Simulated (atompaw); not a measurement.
## Logarithmic derivatives: vanadium, PAW (atompaw)

| Quantity | Value |
| --- | --- |
| Element | vanadium |
| Generator | atompaw 4.2.0.5 |
| Type | PAW |
| Functional | LDA (PW92) |
| Relativity | scalar-relativistic |
| Frozen core | [Ne] 3s2 |
| Valence charge | 11 |
| Reference configuration | 3p6 3d4 4s1 4p0 |
| Partial waves | 4s (bound): rc 2.30 bohr; 4s channel at 2.55 Ry: rc 2.30 bohr; 3p (bound): rc 1.60 bohr; 4p (bound, empty): rc 2.30 bohr; 3d (bound): rc 2.30 bohr; 3d channel at 1.15 Ry: rc 2.30 bohr |
| Local potential | ultrasoft scheme with l = 3 at 0 Ry, radius 2.00 bohr |
| Core correction | smooth core density matched at 1.80 bohr |
| Augmentation charge | sinc compensation charge, radius 1.80 bohr; PAW radius 2.30 bohr; waves and projectors: custom rrkj gramschmidtortho |

The phase is arctan(r·u′/u) with u = r·R(r), unwrapped; energies in Ry, scanned from -5 to 5 Ry. A pole is an energy at which the radial function vanishes at the test radius. The pseudo phase is shifted by a multiple of π to meet the all-electron one at the reference energy, and phase errors are pseudo minus all-electron; the curves can meet again beyond the range given. Levels narrower than the energy grid can be missing from the lists of poles.

| channel | radius (bohr) | reference energy (Ry) | poles, all-electron | poles, pseudo | unbroken range about the reference energy with phases within 0.05 rad | phase error 1 Ry above the reference energy (rad) |
| --- | --- | --- | --- | --- | --- | --- |
| s | 2.32 | -0.30 | -4.81, 3.61 | 0.98, 3.62 | -4.4 to 0.8 | -0.026 |
| p | 2.32 | -0.08 | -2.86, 4.65 | -2.86, 4.45 | the whole range | -0.008 |
| d | 2.32 | -0.19 | 0.24 | 0.24 | the whole range | -0.000 |

Phases in the s channel:

```tsv
E (Ry)	all-electron	pseudo
-5.00	1.110	-1.778
-4.52	-1.735	-1.791
-4.04	-1.781	-1.806
-3.56	-1.809	-1.825
-3.08	-1.837	-1.848
-2.60	-1.869	-1.878
-2.12	-1.913	-1.919
-1.64	-1.973	-1.978
-1.16	-2.068	-2.071
-0.68	-2.237	-2.238
-0.20	-2.591	-2.591
0.28	-3.308	-3.317
0.76	-3.991	-4.022
1.24	-4.318	-7.447
1.72	-4.478	-7.618
2.20	-4.571	-7.712
2.68	-4.633	-7.774
3.16	-4.678	-7.819
3.64	-4.715	-7.856
4.12	-4.746	-7.887
4.60	-4.776	-7.916
```

The atompaw run behind this took 4.7 s of wall time on one thread (processor not recorded).
